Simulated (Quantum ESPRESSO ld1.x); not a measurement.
All-electron atom: C in [He] 2s2 2p2. Method: scalar-relativistic Kohn-Sham, PBEsol, spin-unpolarised, spherical densities, point nucleus; computed with ld1.x of Quantum ESPRESSO 7.5.

X-ray form factor f0, the Fourier transform of the density (f0(0) = 6):

sin(theta)/lambda (1/angstrom),f0 (electrons)
0.05,5.741
0.1,5.090
0.15,4.296
0.2,3.554
0.25,2.950
0.3,2.498
0.4,1.952
0.5,1.685
0.6,1.534
0.8,1.316
1,1.107
1.25,0.860
1.5,0.653
2,0.371

The run behind this took 0.61 s of wall time on one thread (processor not recorded).
